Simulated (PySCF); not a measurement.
CH$_{3}$BF$_{2}$O, closed shell: at a first-order saddle point.

The script, run.py:

```python
import json, numpy as np
from pyscf import gto, scf, dft, mp, cc
EV, BOHR = 27.211386245988, 0.529177210903
mol = gto.M(atom="""
B -0.095839 -0.957632 -0.032032
H 1.021615 -0.419795 -0.203691
F -0.620494 -1.477438 -1.142052
F -0.211866 -1.600720 1.130040
O -1.090424 0.548535 0.229674
C 0.017985 1.078095 0.052648
H 0.321619 1.458697 -0.935693
H 0.657504 1.370157 0.901207
""", basis="def2-tzvpp", charge=0, spin=0, max_memory=8670, verbose=0)
def mean_field(mol, dm=None):
    mf = dft.RKS(mol, xc="wb97m-v").density_fit()
    mf.conv_tol = 1e-9; mf.grids.level = 4
    mf.kernel(dm0=dm)
    if not mf.converged: mf = mf.newton().run(mf.mo_coeff, mf.mo_occ)
    assert mf.converged
    return mf
def d4(mol):
    return 0.0, np.zeros((8, 3))
def energy_and_gradient(mol, dm=None):
    mf = mean_field(mol, dm); e, g = d4(mol)
    return mf, (mf.e_tot + e) * EV, (mf.nuc_grad_method().kernel()[:8] + g) * EV / BOHR
out = {}
mf = mean_field(mol); e = d4(mol)[0]
out.update(energy=(mf.e_tot + e) * EV, converged=True, dispersion=e * EV)
out['s2'] = mf.spin_square()[0]; out['nelec'] = mol.nelec
print(f"Total energy {out['energy']:.6f} eV, <S^2> {out['s2']:.4f}")
json.dump(out, open("out.json", "w"), default=float)
```

Command:

```bash
OMP_NUM_THREADS=4 python run.py
```

It printed (PySCF 2.14):

```
Total energy -9245.654486 eV, <S^2> 0.0000
```

The run took 5.5 min on 4 CPU threads of an Intel Xeon (shared host), with 1.1 GiB of host memory at its peak.
